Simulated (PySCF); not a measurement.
Protons, H atoms and electrons added to or taken from [SiH3]N[SiH3]. Gas-phase values, no solvent. One relaxed conformer stands for each flexible species; it need not be the lowest. Strings in code marks are SMILES.

Quantity: electronic energy of isomers of H6NSi2, doublet states, relative to `[SiH2]N[SiH3]`, in kcal/mol.

Level 1: PBE-D3(BJ)/def2-TZVP // PBE0-D4/def2-TZVP (PySCF)
Level 2: B3LYP/LANL2DZ // PBE0-D4/def2-TZVP (PySCF)
Level 3: M06-2X/6-31G* // PBE0-D4/def2-TZVP (PySCF)
Level 4: PBE/6-31G* // PBE0-D4/def2-TZVP (PySCF)

```json
[
 {"species": "`[SiH3][N][SiH3]`", "level 2": "25.8", "level 3": "22.3", "level 4": "20.2"}
]
```

Task: What does level 1 give for each?

Result: 
- `[SiH3][N][SiH3]`: 22.5
